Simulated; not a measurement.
The numbers below are computed, except where a source is named.
All-electron atom: Pa XV in [Xe] 4f14 5d9. Level of theory: scalar-relativistic Kohn-Sham, LDA (Slater exchange, Perdew-Wang correlation), spin-polarised, spherical densities, finite nucleus; open shells are filled with parallel spins first (spin-orbit coupling, left out, can overturn this in heavy ions); Fermi nuclear charge, rms radius 5.6995 fm (a radial shooting solver on a logarithmic mesh with Libxc functionals).

Normalised radial functions P(r) = r R(r), r in bohr:

```
   r/bohr * 5s up, o 5s down, + 5p up (the largest magnitude, 1.48, reaches the edge; | marks zero, & curves that meet)
0.0005514                             + &
0.0007237                             + &
0.0009424                             +  &
 0.001237                             +  &
 0.001624                             +   &
 0.002131                             +   &
 0.002775                             +    &
 0.003642                             |+   &
 0.004781                             |+   &
 0.006275                             | +  &
 0.008171                             | +  &
  0.01073                             |  &
  0.01408                             |&   +
  0.01848                           & |     +
  0.02406                        &    |      +
  0.03158                      &      |      +
  0.04146                     &       |     +
  0.05441                         &   | +
  0.07085                         +   |  &
    0.093                    +        |         &
   0.1221                   +         |          &
   0.1602                          +  | &
   0.2086                  &          |       +
   0.2739             &               |              +
   0.3595                         &   |       +
   0.4718                    +        |               &
   0.6144      +                      |                          &
   0.8064     +                       |                     &
    1.059               +             |          &
    1.389                        +    |  &
    1.809                            +&
    2.375                             &
```

5s up: eigenvalue -517.89 eV, 4 radial nodes at r = 0.0157, 0.0646, 0.167, 0.380 bohr, <r> = 0.674 bohr, 90 % of the charge inside 0.949 bohr. 5s down: eigenvalue -517.00 eV, 4 radial nodes at r = 0.0157, 0.0646, 0.167, 0.380 bohr, <r> = 0.674 bohr, 90 % of the charge inside 0.949 bohr. 5p up: eigenvalue -418.02 eV, 3 radial nodes at r = 0.0605, 0.173, 0.411 bohr, <r> = 0.751 bohr, 90 % of the charge inside 1.06 bohr.

Timing: the calculation behind this took 0.35 s of wall time on one thread (processor not recorded).
